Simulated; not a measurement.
Reactions of C2H6AlCl (`[CH3][Al]([CH3])[Cl]`).

Gas-phase electronic energies from the program, PBE0-D4/def2-TZVP geometries. CBS: MP2 limit from def2 TZ/QZ plus the TZ coupled-cluster correction, frozen cores. This one scheme is used for every species, atoms too. DFT in def2-TZVPP. Open shells (•) are unrestricted, without spin–orbit coupling. Spin–orbit coupling would lower the free atoms: a little for Al, C, Cl. def2 core potentials past Kr. For Br, I outer-core shells are correlated without core-valence functions, so the limit isn't a true one: a few kJ/mol of doubt a bond, and 10 to 20 or more in all where bonds break to atoms. Scalar relativity is left out up to krypton. Each species was taken in one conformer, which may not be the lowest.

| reaction | CCSD(T)/CBS(def2) (kJ/mol) |
| --- | --- |
| `[CH3][Al]([CH3])[Cl]` → `[CH3][AlH][Cl]` + `[CH2]` (triplet) | ? |
| `[CH3][Al]([CH3])[Cl]` + `NC(O)O` → `COC(N)O` + `[CH3][AlH][Cl]` | 95 |
| `[CH3][Al]([CH3])[Cl]` + HI → `[CH3][Al]([Cl])[I]` + CH₄ | -162 |
| `[CH3][Al]([CH3])[Cl]` + `O[SiH3]` → `[CH3][Al]([Cl])[O][SiH3]` + CH₄ | -169 |
| `[CH3][Al]([CH3])[Cl]` + H–F → `[CH3][Al]([CH3])[F]` + HCl | ? |
| `[CH3][Al]([CH3])[Cl]` + `NBBr` → `CNBBr` + `[CH3][AlH][Cl]` | 78 |
| `[CH3][Al]([CH3])[Cl]` + HCl → `[CH3][Al]([Cl])[Cl]` + CH₄ | -169 |
| `[CH3][Al]([CH3])[Cl]` + CH₃SH → `C[S][Al]([CH3])[Cl]` + CH₄ | -117 |
| `[CH3][Al]([CH3])[Cl]` → Al• + 2 C• + Cl• + 6 H• | ? |
| `[CH3][Al]([CH3])[Cl]` + H₂ → `[CH3][AlH][Cl]` + CH₄ | -20 |

Question: Fill in the missing values. (Best estimate.)

Answer: Computed: `[CH3][Al]([CH3])[Cl]` → `[CH3][AlH][Cl]` + `[CH2]` (triplet): +483.5 kJ/mol; `[CH3][Al]([CH3])[Cl]` + H–F → `[CH3][Al]([CH3])[F]` + HCl: -18.0 kJ/mol; `[CH3][Al]([CH3])[Cl]` → Al• + 2 C• + Cl• + 6 H•: +3601.1 kJ/mol.

Largest T1 diagnostic: 0.018, for Al•.

Wall times of runs on species here (2 to 12 atoms): PBE0-D4/def2-TZVPP single point (19 runs), 0.05 to 5 s each; PBE0-D4/def2-TZVP relaxation (19 runs), 0.15 s to 2.9 min each; CCSD(T)/def2-TZVPP single point (19 runs), 0.1 s to 2 min each; PBE0-D4/def2-TZVP vibrational analysis (18 runs), 0.15 s to 3.7 min each. They ran on 2 to 4 threads of various AMD EPYC, Arm Neoverse and Intel Xeon processors (where recorded). Some hosts were shared, so the times are rough. The program was a development build.
